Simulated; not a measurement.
Fl, 114 electrons, occupied as [Rn] 5f14 6d10 7s2 7p2 (a chosen configuration; the ground configuration is not known). Method: Dirac Kohn-Sham, PBE, spin-unpolarised, spherical densities, finite nucleus; open shells fill j = l - 1/2 first; Fermi nuclear charge, rms radius 6.1 fm (estimated from 0.836 A^(1/3) + 0.57 fm); computed with a radial shooting solver on a logarithmic mesh with Libxc functionals.

Spin-orbit splittings of the eigenvalues, e(l+1/2) - e(l-1/2), with zeta = 2 splitting/(2l+1) and mean radii in bohr:

[
 {"shell": "2p", "occ.": "6", "splitting (eV)": "12010", "zeta (eV)": "8009", "<r> j=l-1/2": "0.02992", "<r> j=l+1/2": "0.04369"},
 {"shell": "3p", "occ.": "6", "splitting (eV)": "2913", "zeta (eV)": "1942", "<r> j=l-1/2": "0.09524", "<r> j=l+1/2": "0.1198"},
 {"shell": "3d", "occ.": "10", "splitting (eV)": "485.8", "zeta (eV)": "194.3", "<r> j=l-1/2": "0.1020", "<r> j=l+1/2": "0.1085"},
 {"shell": "4p", "occ.": "6", "splitting (eV)": "834.7", "zeta (eV)": "556.4", "<r> j=l-1/2": "0.2170", "<r> j=l+1/2": "0.2615"},
 {"shell": "4d", "occ.": "10", "splitting (eV)": "132.0", "zeta (eV)": "52.82", "<r> j=l-1/2": "0.2527", "<r> j=l+1/2": "0.2643"},
 {"shell": "4f", "occ.": "14", "splitting (eV)": "39.07", "zeta (eV)": "11.16", "<r> j=l-1/2": "0.2434", "<r> j=l+1/2": "0.2488"},
 {"shell": "5p", "occ.": "6", "splitting (eV)": "241.8", "zeta (eV)": "161.2", "<r> j=l-1/2": "0.4437", "<r> j=l+1/2": "0.5302"},
 {"shell": "5d", "occ.": "10", "splitting (eV)": "33.80", "zeta (eV)": "13.52", "<r> j=l-1/2": "0.5584", "<r> j=l+1/2": "0.5836"},
 {"shell": "5f", "occ.": "14", "splitting (eV)": "7.370", "zeta (eV)": "2.106", "<r> j=l-1/2": "0.6666", "<r> j=l+1/2": "0.6824"},
 {"shell": "6p", "occ.": "6", "splitting (eV)": "52.52", "zeta (eV)": "35.02", "<r> j=l-1/2": "0.9400", "<r> j=l+1/2": "1.168"},
 {"shell": "6d", "occ.": "10", "splitting (eV)": "4.259", "zeta (eV)": "1.704", "<r> j=l-1/2": "1.497", "<r> j=l+1/2": "1.618"},
 {"shell": "7p", "occ.": "2", "splitting (eV)": "3.515", "zeta (eV)": "2.343", "<r> j=l-1/2": "2.821", "<r> j=l+1/2": "4.419"}
]

Time and hardware: the run behind this took 0.31 s on one thread (processor not recorded).
